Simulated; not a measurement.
Cost and result up the ladder for AlMe2I (C₂H₆AlI) (10 atoms). Total charge 0; singlet. Geometry: PBE-D4/def2-SVP.

Cartesian coordinates in Å:
```
Al 0.4617 -0.2397 0.3049
C -1.0374 -1.4149 -0.1557
H -1.1091 -1.5307 -1.2592
H -2.0004 -0.9720 0.1783
H -0.9470 -2.4260 0.2877
C 0.5622 1.6612 -0.1609
H -0.2194 2.2313 0.3874
H 0.3624 1.8127 -1.2435
H 1.5441 2.1143 0.0794
I 2.3829 -1.2361 1.5815
```

Hardware A = 2 threads of AMD EPYC 7R13 on a shared host; B = 2 threads of AMD EPYC 7R13 on a shared host and a share (18 GiB) of an NVIDIA H100 80GB HBM3. Times are rough, and most runs start from the orbitals of an earlier one. ωB97M-V/def2-TZVP serves as the yardstick here, not as an exact answer. Differences are given only for rows in sets of like size (and for xTB, whose basis is part of the method), since another set adds its own error. Binding counts from free atoms at the same level (Al doublet, C triplet, H doublet, I doublet; other spins of the atoms weren't run), without zero-point energy or a counterpoise term.

In the def2 sets I takes a core potential; there is no spin–orbit coupling. Correlated methods freeze 11 core orbitals; core or outer-core shells of I are correlated, in sets that lack core-valence functions.

Correlated methods converge slowly with the basis.

| level | functions | wall time | binding energy per atom (eV) | difference from ωB97M-V/def2-TZVP (eV) |
| --- | --- | --- | --- | --- |
| PBE-D4/def2-SVP [A] | 102 | 1.1 s | 3.64 | – |
| PBE0-D4/def2-SVP [A] | 102 | 1.7 s | 3.61 | – |
| revPBE-D4/def2-TZVP [A] | 185 | 1.9 s | 3.55 | -0.04 |
| PBE-D4/def2-TZVP [A] | 185 | 2 s | 3.62 | 0.03 |
| HF/def2-TZVP [A] | 185 | 2.7 s | 2.75 | -0.84 |
| PBE-D4/def2-TZVPD [A] | 230 | 3.1 s | 3.62 | 0.04 |
| CAM-B3LYP-D4/def2-TZVP [A] | 185 | 3.5 s | 3.59 | 0.00 |
| r2SCAN-D4/def2-TZVP [A] | 185 | 3.9 s | 3.61 | 0.02 |
| PBE0-D4/def2-TZVPD [A] | 230 | 4.4 s | 3.60 | 0.01 |
| PBE0-D4/def2-TZVP (with forces) [A] | 185 | 4.6 s | 3.60 | 0.01 |
| r2SCAN-D4/def2-TZVPD [A] | 230 | 5.5 s | 3.61 | 0.02 |
| B97M-V/def2-TZVP [A] | 185 | 7.5 s | 3.59 | 0.01 |
| ωB97M-V/def2-TZVP [A] | 185 | 8.5 s | 3.59 | 0.00 |
| CCSD(T)/def2-TZVP [B] | 185 | 17 s | 3.47 | -0.11 |
